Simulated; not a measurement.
`C=C(F)Cl` + `O[SiH3]` → `C=C(Cl)O[SiH3]` + H–F  (substitution at a C–F bond)

Gas-phase electronic energies from the program, PBE0-D4/def2-TZVP geometries. CCSD(T)/CBS adds triple-zeta CCSD(T) − MP2 to the extrapolated MP2 energy (def2 sets, frozen cores). This one scheme is used for every species. DFT in def2-TZVPP. One conformer a species, not always the lowest.

Question: Is it downhill or uphill in electronic energy at CCSD(T)/CBS, and by how much? (Best estimate.)

Answer: The calculation gave: Downhill: ΔE = -22.0 kJ/mol.

Question: What do these levels give: PBE-D4, PBE0-D4, PBE0, CCSD/def2-TZVPP, HF/def2-QZVPP, CCSD/CBS(def2)? (Best estimate.)

Answer: the program gave: PBE-D4 -15.4, PBE0-D4 -17.5, PBE0 -11.0, CCSD/def2-TZVPP -15.9, HF/def2-QZVPP -3.0, CCSD/CBS(def2) -19.2 kJ/mol.

Largest T1 diagnostic among the species: 0.012.

In def2-TZVPP, CCSD(T) changes the Hartree–Fock value by −15.9 kJ/mol (the triples alone add −2.8 kJ/mol) and MP2 changes it by −23.1 kJ/mol. The D4 term adds −11.8 kJ/mol with B3LYP and −6.5 kJ/mol with PBE0; it sums over pairs of atoms, weighted by their polarisabilities, and B3LYP, whose exchange is more repulsive, gets the larger term.

B3LYP here is the variant with VWN-RPA as its local correlation; programs differ in this.

Wall times of runs on species here (2 to 6 atoms): CCSD(T)/def2-QZVPP single point, 0.75 s; PBE0-D4/def2-TZVP vibrational analysis (3 runs), 1.2 to 73 s each. They ran on 2 threads (processor not recorded). The program was a development build.
